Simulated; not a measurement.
The multiplicity was assumed; other spin states weren't computed.

Al12C (charge 0, multiplicity 1)

Method: CAM-B3LYP-D3(BJ)/def2-SVPD // B3LYP-D3(BJ)/def2-SVP.

```
Property                                                        Value
-------------------------------------  ------------------------------
HOMO                                                         -6.16 eV
dipole moment                                                  0.00 D
LUMO                                                         -1.39 eV
HOMO–LUMO gap                                                 4.77 eV
charge on the central atom (Mulliken)                         -1.89 e
total energy                                             -80174.35 eV
cost                                   around 40 core-seconds (rough)
```

Bond lengths (Å): Al2–Al3 2.672, Al2–Al6 2.672, Al2–Al7 2.672, Al2–Al8 2.672, Al2–Al13 2.672, Al3–Al6 2.672, Al3–Al7 2.673, Al3–Al11 2.672, Al3–Al12 2.672, Al4–Al5 2.672, Al4–Al8 2.672, Al4–Al9 2.672, Al4–Al10 2.672, Al4–Al13 2.672, Al5–Al7 2.673, Al5–Al8 2.672, Al5–Al9 2.672, Al5–Al12 2.672, Al6–Al10 2.672, Al6–Al11 2.672, Al6–Al13 2.672, Al7–Al8 2.672, Al7–Al12 2.672, Al8–Al13 2.672, Al9–Al10 2.672, Al9–Al11 2.672, Al9–Al12 2.672, Al10–Al11 2.672, Al10–Al13 2.672, Al11–Al12 2.672. Angles (°): Al3–Al2–Al6 60.0, Al3–Al2–Al7 60.0, Al3–Al2–Al8 108.0, Al3–Al2–Al13 108.0, Al6–Al2–Al7 108.0, Al6–Al2–Al8 108.0, Al6–Al2–Al13 60.0, Al7–Al2–Al8 60.0, Al7–Al2–Al13 108.0, Al8–Al2–Al13 60.0, Al2–Al3–Al6 60.0, Al2–Al3–Al7 60.0, Al2–Al3–Al11 108.0, Al2–Al3–Al12 108.0, Al6–Al3–Al7 108.0, Al6–Al3–Al11 60.0, Al6–Al3–Al12 108.0, Al7–Al3–Al11 108.0, Al7–Al3–Al12 60.0, Al11–Al3–Al12 60.0, Al5–Al4–Al8 60.0, Al5–Al4–Al9 60.0, Al5–Al4–Al10 108.0, Al5–Al4–Al13 108.0, Al8–Al4–Al9 108.0, Al8–Al4–Al10 108.0, Al8–Al4–Al13 60.0, Al9–Al4–Al10 60.0, Al9–Al4–Al13 108.0, Al10–Al4–Al13 60.0, Al4–Al5–Al7 108.0, Al4–Al5–Al8 60.0, Al4–Al5–Al9 60.0, Al4–Al5–Al12 108.0, Al7–Al5–Al8 60.0, Al7–Al5–Al9 108.0, Al7–Al5–Al12 60.0, Al8–Al5–Al9 108.0, Al8–Al5–Al12 108.0, Al9–Al5–Al12 60.0, Al2–Al6–Al3 60.0, Al2–Al6–Al10 108.0, Al2–Al6–Al11 108.0, Al2–Al6–Al13 60.0, Al3–Al6–Al10 108.0, Al3–Al6–Al11 60.0, Al3–Al6–Al13 108.0, Al10–Al6–Al11 60.0, Al10–Al6–Al13 60.0, Al11–Al6–Al13 108.0, Al2–Al7–Al3 60.0, Al2–Al7–Al5 108.0, Al2–Al7–Al8 60.0, Al2–Al7–Al12 108.0, Al3–Al7–Al5 108.0, Al3–Al7–Al8 108.0, Al3–Al7–Al12 60.0, Al5–Al7–Al8 60.0, Al5–Al7–Al12 60.0, Al8–Al7–Al12 108.0, Al2–Al8–Al4 108.0, Al2–Al8–Al5 108.0, Al2–Al8–Al7 60.0, Al2–Al8–Al13 60.0, Al4–Al8–Al5 60.0, Al4–Al8–Al7 108.0, Al4–Al8–Al13 60.0, Al5–Al8–Al7 60.0, Al5–Al8–Al13 108.0, Al7–Al8–Al13 108.0, Al4–Al9–Al5 60.0, Al4–Al9–Al10 60.0, Al4–Al9–Al11 108.0, Al4–Al9–Al12 108.0, Al5–Al9–Al10 108.0, Al5–Al9–Al11 108.0, Al5–Al9–Al12 60.0, Al10–Al9–Al11 60.0, Al10–Al9–Al12 108.0, Al11–Al9–Al12 60.0, Al4–Al10–Al6 108.0, Al4–Al10–Al9 60.0, Al4–Al10–Al11 108.0, Al4–Al10–Al13 60.0, Al6–Al10–Al9 108.0, Al6–Al10–Al11 60.0, Al6–Al10–Al13 60.0, Al9–Al10–Al11 60.0, Al9–Al10–Al13 108.0, Al11–Al10–Al13 108.0, Al3–Al11–Al6 60.0, Al3–Al11–Al9 108.0, Al3–Al11–Al10 108.0, Al3–Al11–Al12 60.0, Al6–Al11–Al9 108.0, Al6–Al11–Al10 60.0, Al6–Al11–Al12 108.0, Al9–Al11–Al10 60.0, Al9–Al11–Al12 60.0, Al10–Al11–Al12 108.0, Al3–Al12–Al5 108.0, Al3–Al12–Al7 60.0, Al3–Al12–Al9 108.0, Al3–Al12–Al11 60.0, Al5–Al12–Al7 60.0, Al5–Al12–Al9 60.0, Al5–Al12–Al11 108.0, Al7–Al12–Al9 108.0, Al7–Al12–Al11 108.0, Al9–Al12–Al11 60.0, Al2–Al13–Al4 108.0, Al2–Al13–Al6 60.0, Al2–Al13–Al8 60.0, Al2–Al13–Al10 108.0, Al4–Al13–Al6 108.0, Al4–Al13–Al8 60.0, Al4–Al13–Al10 60.0, Al6–Al13–Al8 108.0, Al6–Al13–Al10 60.0, Al8–Al13–Al10 108.0.
